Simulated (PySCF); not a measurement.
Isomers of CH8Si3. All species are isolated molecules in the gas phase. One relaxed conformer stands for each flexible species; it need not be the lowest. Strings in code marks are SMILES.

The dipole moment from two functionals at the same geometries (PBE0-D3(BJ)/def2-TZVP), both in PySCF: PBE-D3(BJ)/def2-TZVP and PBE0-D3(BJ)/def2-TZVP. 

```csv
species,PBE-D3(BJ)/def2-TZVP (D),PBE0-D3(BJ)/def2-TZVP (D)
`[SiH3][Si@H]1[SiH2]C1`,0.51,0.45
`C1[SiH2][SiH2][SiH2]1`,0.65,0.61
`C[Si]([SiH3])=[SiH2]`,1.31,1.26
`[SiH](=[SiH]\C)/[SiH3]`,1.63,1.65
`[SiH](=[SiH]/C)/[SiH3]`,1.38,1.40
`[SiH2]=C([SiH3])[SiH3]`,1.86,2.10
```

Over these rows, drawn at random from the members with no instability flagged (it was tested for open shells, ions and some series alone), PBE minus PBE0-D3(BJ): mean -0.02 D, from -0.24 D to +0.06 D.
